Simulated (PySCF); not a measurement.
# Quadrupolar nuclei of `Cc1ccc2cnnn2c1` in NMR

C7H7N3.
Z-matrix (Å and degrees, GFN2-xTB geometry), rows numbered from 1:
```
C 
C   1  1.4959
C   2  1.4217  1  119.49
C   3  1.3624  2  121.14  1  -179.94
C   4  1.4040  3  118.84  2     0.04
C   5  1.3956  4  138.68  3   179.97
N   6  1.3313  5  108.35  4   179.99
N   7  1.2902  6  110.42  5    -0.02
N   8  1.3262  7  108.26  6    -0.00
C   9  1.3545  5  122.66  4     0.08
H   1  1.0892  2  110.19  3    59.35
H   1  1.0892  2  110.20  3   -59.47
H   1  1.0863  2  111.03  3   179.94
H   3  1.0792  2  118.48  1     0.10
H   4  1.0783  3  122.11  2  -179.99
H   6  1.0697  5  129.74  4    -0.02
H  10  1.0782  2  124.39  1    -0.08
```

Computed at PBE0/pcSseg-1 (PySCF, non-relativistic):

```json
{"atom": "N7", "environment": "pyridine-type nitrogen", "nucleus": "14N", "spin I": "1", "Q (b)": "0.02044", "CQ = χzz (MHz)": "-5.646", "η": "0.050"}
{"atom": "N8", "environment": "pyridine-type nitrogen", "nucleus": "14N", "spin I": "1", "Q (b)": "0.02044", "CQ = χzz (MHz)": "4.616", "η": "0.950"}
{"atom": "N9", "environment": "pyrrole-type nitrogen", "nucleus": "14N", "spin I": "1", "Q (b)": "0.02044", "CQ = χzz (MHz)": "-1.716", "η": "0.600"}
```

Question: Recover the principal values of the field gradient from CQ = 234.96 MHz × Q × Vzz, η = (Vxx − Vyy)/Vzz and a zero trace.

Answer: Vxx = −Vzz(1 − η)/2 and Vyy = −Vzz(1 + η)/2, in au:

```tsv
atom	Vxx (au)	Vyy (au)	Vzz (au)	Vzz (10²¹ V/m²)
N7	0.558	0.617	-1.176	-11.42
N8	-0.024	-0.937	0.961	9.34
N9	0.071	0.286	-0.357	-3.47
```

Question: At 18.8 T, set νQ = 3|CQ|/[2I(2I − 1)] beside the Larmor frequency (|g| × 7.62259 MHz/T × B; g(14N) = 0.40376), and give PQ = |CQ|√(1 + η²/3).

Answer: 
| atom | PQ (MHz) | νQ (MHz) | ν0 (MHz) | νQ/ν0 |
| --- | --- | --- | --- | --- |
| N7 | 5.648 | 8.469 | 57.86 | 0.146 |
| N8 | 5.264 | 6.923 | 57.86 | 0.120 |
| N9 | 1.816 | 2.574 | 57.86 | 0.044 |

For N7: PQ = 5.646 × 1.0004, νQ = 5.646 × 1.5000, ν0 = 3.0777 MHz/T × 18.8 T.

Question: First-order 14N doublet splittings with the field along y and x of the gradient, (3/4)|CQ|(1 ± η)?

Answer: N7: 4.448 and 4.021 MHz; N8: 6.750 and 0.173 MHz; N9: 2.059 and 0.515 MHz.

Question: In the extreme-narrowing limit, with isotropic tumbling and one correlation time, the quadrupolar linewidth goes as PQ². What relative widths follow for the 14N sites?

Answer: N7 1, N8 0.87, N9 0.1, with N7 as 1.

Question: Quadrupolar 1/T1 and linewidth for τc = 1 ps (extreme narrowing, isotropic tumbling)?

Answer: Rate = (3π²/10) PQ² τc (2I + 3)/[I²(2I − 1)], the same for T1 and T2; width = rate/π.

| site | spin factor (2I + 3)/[I²(2I − 1)] | 1/T1 (s⁻¹) | T1 (ms) | linewidth (Hz) |
| --- | --- | --- | --- | --- |
| 14N at N7 | 5.000 | 472 | 2.12 | 150 |
| 14N at N8 | 5.000 | 410 | 2.44 | 131 |
| 14N at N9 | 5.000 | 48.8 | 20.5 | 15.5 |

Solvent, lattice and vibrations would change these gradients. Geometry: GFN2-xTB; no solvent, vibrations or thermal averaging. GFN2-xTB bond lengths can be off by several hundredths of an ångström, more for odd bonds, and the gradients follow them. The small basis limits the accuracy of the gradients.

Time and hardware: the PBE0/pcSseg-1 NMR shielding run behind this (17 atoms in its input) took 2.2 min (wall time) on one thread (processor not recorded).
